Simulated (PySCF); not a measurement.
Isomers of C6H13OP, mass 132.070 u with the commonest isotopes. Level of theory: PBE0-D3(BJ)/def2-SVP geometry optimisation, gas phase (PySCF). One conformer each, none proved a minimum here; rigid rotors.

Question: Order these by rotational constant C, largest first.
A. `[CH3:1][C:2]([CH3:3])=[P:4][CH2:5][CH2:6][CH2:7][OH:8]` with C2–P4–C5–C6 82°, P4–C5–C6–C7 70°, C5–C6–C7–O8 -55°, C6–C7–O8–H -53°
B. `[CH3:1][C@@H:2]1[CH2:3][CH2:4][P@@H:5](=[O:6])[C@@H:7]1[CH3:8]` with C1–C2–C3–C4 -177°, C2–C3–C4–P5 33°, C3–C4–P5–O6 -133°, C4–P5–C7–C8 105°
C. `[CH2:1]=[CH:2][P@@:3]([CH3:4])(=[O:5])[CH:6]([CH3:7])[CH3:8]` with C1–C2–P3–C4 -124°, C2–P3–C6–C7 -66°

Answer: C (1142 MHz), B (1114 MHz), A (860.4 MHz).

Question: Order these by out-of-plane moment Σ m c² = (Ia + Ib − Ic)/2, largest first.
A. `[CH3:1][CH:2]([CH3:3])[P@@:4]1(=[O:5])[CH2:6][C@H:7]1[CH3:8]` with C1–C2–P4–O5 63°
B. `[CH2:1]=[CH:2][P@@:3]([CH3:4])(=[O:5])[CH:6]([CH3:7])[CH3:8]` with C1–C2–P3–C4 -124°, C2–P3–C6–C7 -66°
C. `[CH3:1][C:2]([CH3:3])=[P:4][CH2:5][CH2:6][CH2:7][OH:8]` with C2–P4–C5–C6 82°, P4–C5–C6–C7 70°, C5–C6–C7–O8 -55°, C6–C7–O8–H -53°
D. `[CH3:1][C@@H:2]1[CH2:3][CH2:4][P@@H:5](=[O:6])[C@@H:7]1[CH3:8]` with C1–C2–C3–C4 -177°, C2–C3–C4–P5 33°, C3–C4–P5–O6 -133°, C4–P5–C7–C8 105°

Answer: A (78.64 u·Å²), B (68.70 u·Å²), C (58.05 u·Å²), D (55.79 u·Å²).

Question: Order these by rotational constant A, largest first.
A. `[CH3:1][C:2]([CH3:3])=[P:4][CH2:5][CH2:6][CH2:7][OH:8]` with C2–P4–C5–C6 82°, P4–C5–C6–C7 70°, C5–C6–C7–O8 -55°, C6–C7–O8–H -53°
B. `[CH3:1][C@@H:2]1[CH2:3][CH2:4][P@@H:5](=[O:6])[C@@H:7]1[CH3:8]` with C1–C2–C3–C4 -177°, C2–C3–C4–P5 33°, C3–C4–P5–O6 -133°, C4–P5–C7–C8 105°
C. `[CH2:1]=[CH:2][P@@:3]([CH3:4])(=[O:5])[CH:6]([CH3:7])[CH3:8]` with C1–C2–P3–C4 -124°, C2–P3–C6–C7 -66°

Answer: A (2819 MHz), B (2621 MHz), C (2240 MHz).

```
                      SMILES  point group  Ia (u·Å²)  Ib (u·Å²)  Ic (u·Å²)      κ  μa (D)  μb (D)  μc (D)
                 CC(C)=PCCCO           C1     179.29     524.19     587.39  -0.89    0.78    2.59    1.40
        C=C[P@@](C)(=O)C(C)C           C1     225.58     354.37     442.55  -0.48    0.30    0.03    3.68
     CC(C)[P@@]1(=O)C[C@H]1C           C1     223.24     368.93     434.89  -0.62    0.99    3.21    2.15
C[C@@H]1CC[P@@H](=O)[C@@H]1C           C1     192.81     372.46     453.69  -0.68    3.70    0.60    2.10
```

Run times: 4 timed runs behind this (PBE0-D3(BJ)/def2-SVP geometry optimisation; inputs of 21 atoms) took 1.7 to 2.7 min of wall time each, on one thread of various Arm Neoverse and Intel Xeon processors. The hosts were shared with other jobs, which can slow a run.
